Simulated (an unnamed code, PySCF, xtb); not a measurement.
Reaction 2 R1 → P1, each structure at its B3LYP-D3(BJ)/def2-SVP stationary point, reached from a drawn start (curvature not checked).
R1: C9H12 (SMILES CCc1ccc(C)cc1), charge 0, multiplicity 1.
P1, C18H24 (SMILES CCc1ccc(C)cc1.CCc1ccc(C)cc1) (charge 0, multiplicity 1, Z-matrix in Å and degrees):
```
C
C 1 1.4009
H 2 1.0936 1 119.27
C 2 1.3952 3 119.52 1 178.87
H 4 1.0939 2 119.52 3 0.30
C 1 1.4009 2 117.69 3 178.88
H 6 1.0936 1 119.27 2 -178.88
C 6 1.3952 7 119.52 1 -178.87
H 8 1.0939 6 119.52 7 -0.30
C 4 1.4019 5 119.38 2 179.26
C 10 1.5078 4 121.14 5 1.39
H 11 1.1008 10 111.50 4 -29.84
H 11 1.1008 12 107.99 10 122.82
H 11 1.1041 12 107.20 13 115.21
C 1 1.5094 2 121.14 3 -2.85
H 15 1.1018 1 109.22 2 33.09
H 15 1.1018 16 106.09 1 -117.61
C 15 1.5341 16 109.67 17 -118.37
H 18 1.1018 15 110.95 16 -62.33
H 18 1.1018 19 107.34 15 121.36
H 18 1.1021 19 108.06 20 116.32
C 16 3.0597 15 101.09 17 -41.66
C 22 1.4019 16 108.41 15 -7.99
H 23 1.0939 22 119.38 16 91.06
C 23 1.3952 24 119.52 22 179.26
H 25 1.0936 23 119.52 24 -0.30
C 25 1.4009 26 119.27 23 178.87
C 27 1.4009 25 117.69 26 -178.88
H 28 1.0936 27 119.27 25 178.88
C 28 1.3952 29 119.52 27 178.87
H 30 1.0939 28 119.52 29 0.30
C 22 1.5078 23 121.14 24 -1.39
H 32 1.1008 22 111.50 23 29.84
H 32 1.1008 33 107.99 22 -122.82
H 32 1.1041 33 107.20 34 -115.21
C 27 1.5094 25 121.14 26 2.85
H 36 1.1018 27 109.22 25 -33.09
H 36 1.1018 37 106.09 27 117.61
C 36 1.5341 37 109.67 38 118.37
H 39 1.1018 36 110.95 37 62.33
H 39 1.1018 40 107.34 36 -121.36
H 39 1.1021 40 108.06 41 -116.32
```

```
level                     reaction energy (kcal/mol)
------------------------  --------------------------
GFN1-xTB                                       -5.75
GFN2-xTB                                       -5.94
HF/cc-pVDZ                                      6.12
HF/cc-pVTZ                                      7.10
PBE/def2-TZVPP                                  2.66
PBE-D3(BJ)/def2-TZVPP                          -5.09
PBE-D4/def2-TZVPP                              -5.36
r2SCAN/def2-TZVPP                              -1.67
r2SCAN-D3(BJ)/def2-TZVPP                       -5.69
r2SCAN-D4/def2-TZVPP                           -5.45
B3LYP/def2-TZVPP                                5.32
B3LYP-D3(BJ)/def2-TZVPP                        -6.20
B3LYP-D4/def2-TZVPP                            -6.19
PBE0/def2-TZVPP                                 2.39
PBE0-D3(BJ)/def2-TZVPP                         -5.36
PBE0-D4/def2-TZVPP                             -5.39
wB97X-V/def2-TZVPP                             -5.75
wB97M-V/def2-TZVPP                             -6.32
MP2/cc-pVDZ                                    -7.87
MP2/cc-pVTZ                                    -9.41
SCS-MP2/cc-pVDZ                                -5.12
SCS-MP2/cc-pVTZ                                -6.16
```

P less R. No zero-point or thermal terms. One arrangement of each flexible species, with no search for the lowest. No counterpoise correction.

Cores are frozen in the correlated methods.

The values were computed with the unnamed code; PySCF for the D3/D4 terms; xtb for the GFN methods. All values are computed, each at the level named.
